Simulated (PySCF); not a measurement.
The PySCF input:
```python
from pyscf import gto, scf, dft

mol = gto.M(
    atom='''
O     1.418045   -0.014869    0.725216
C     0.839682   -0.327337   -0.393728
C    -0.760296   -0.438107   -0.183920
O    -1.327442    0.778304    0.086944
H     0.979204    0.409820   -1.214570
H     1.088606   -1.350541   -0.748511
H    -0.936806   -1.079162    0.679755
H    -1.144424   -0.892227   -1.105899
H    -1.187717    1.397299   -0.642170
''',
    basis='3-21g',
    charge=0,
    spin=1,
    verbose=4,
)

mf = dft.UKS(mol)
mf.xc = 'pw6b95'
mf.kernel()
mf.analyze()
```

Problem. Estimate the <S^2> that PW6B95/3-21G run with PySCF returns for this input.

Solution. 0.754

Problem. Estimate the dipole moment that PW6B95/3-21G returns for this input.

Solution. 3.22 D

Problem. What is the computed number of basis functions (PW6B95/3-21G)?

Solution. 46

Problem. What is the computed total energy (PW6B95/3-21G)?

Solution. -228.5478 Eh

Problem. Predict the nuclear repulsion energy from PW6B95/3-21G.

Solution. 124.4902 Eh

Problem. Estimate the HOMO energy that PW6B95/3-21G returns for this input.

Solution. -6.75 eV

These values belong to the state on which the SCF converged, which isn't shown to be the lowest.
